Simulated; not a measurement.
Excited configurations of Bh I: one electron is placed in a higher orbital outside [Rn] 5f14 6d4 7s2. The ground configuration is [Rn] 5f14 6d5 7s2. Calculated with a radial shooting solver on a logarithmic mesh with Libxc functionals: scalar-relativistic Kohn-Sham, r2SCAN, spin-unpolarised, spherical densities, finite nucleus; meta-GGA in the generalised Kohn-Sham scheme; Fermi nuclear charge, rms radius 5.97 fm (estimated from 0.836 A^(1/3) + 0.57 fm). Excitation = E - E(ground); binding = E(ion) - E, where the ion is the core of charge +1; n* = 1/sqrt(2 binding) in atomic units, and the quantum defect is n - n*.

outer orbital  excitation (eV)  binding (eV)     n*  quantum defect
7p                       4.325         4.340  1.771           5.229
7d                       7.242         1.423  3.092           3.908
7f                       8.089         0.576  4.860           2.140

The Delta-SCF ionisation energy is 8.665 eV (NIST Atomic Spectra Database: 7.7 eV, semi-empirical). Self-interaction in the functional shifts the binding energies and quantum defects, so they are the method's values and not measured ones. Spin polarisation and multiplet splitting are left out, so open shells lie too high by an amount that depends on their filling. Spin-orbit splitting is averaged out at the scalar-relativistic level.

Beside tabulated values, note that spin-unpolarised runs miss the spin-polarisation part of the exchange energy of open shells, and scalar-relativistic runs lack spin-orbit coupling.

Cost: 5 timed runs behind this took 0.22 to 0.64 s of wall time each (median 0.23 s), on one thread (processor not recorded).
